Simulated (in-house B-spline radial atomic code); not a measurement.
The outermost shell (largest non-relativistic mean radius) with and without relativity; Dirac values are averaged over j. Computed with a B-spline radial code for spherical atoms: non-relativistic Hartree-Fock and Dirac-Hartree-Fock, averages of the configuration (point nuclei without relativity, finite nuclei with it).

For ions that NIST doesn't list, the configuration is carried over from the isoelectronic series.

| ion | configuration | outermost shell | radius non-relativistic (bohr) | radius Dirac (bohr) | radius change (%) | level non-relativistic (eV) | level Dirac (eV) | spin-orbit splitting (eV) |
| --- | --- | --- | --- | --- | --- | --- | --- | --- |
| N4+ | [He] 2s1 | 2s | 1.0525 | 1.0517 | -0.074735 | -97.712 | -97.777 | - |
| Al4+ | [He] 2s2 2p5 | ? | ? | ? | ? | ? | ? | ? |
| Cl4+ | [Ne] 3s2 3p1 | 3p | 1.456 | 1.4549 | -0.076529 | -66.967 | -66.982 | 0.19558 |
| Cr4+ | [Ar] 3d2 | ? | ? | ? | ? | ? | ? | ? |
| Tc4+ | [Kr] 4d3 | 4d | 1.4299 | 1.4407 | 0.75659 | -56.700 | -56.05 | 0.35627 |
| Cn4+ | [Rn] 5f14 6d6 7s2 | 7s | 2.5322 | 2.0629 | -18.534 | -42.754 | -54.095 | - |

Question: Fill in the row of Al4+.

Answer: outermost shell: 2s; radius non-relativistic (bohr): 0.60183; radius Dirac (bohr): 0.60013; radius change (%): -0.28266; level non-relativistic (eV): -199.295; level Dirac (eV): -199.9.

Question: Fill in the row of Cr4+.

Answer: outermost shell: 3d; radius non-relativistic (bohr): 1.0115; radius Dirac (bohr): 1.0148; radius change (%): 0.32709; level non-relativistic (eV): -68.814; level Dirac (eV): -68.485; spin-orbit splitting (eV): 0.11202.

Timing: 12 timed runs behind this took 0.02 to 1.8 s of wall time each (median 0.29 s), on one thread (processor not recorded).
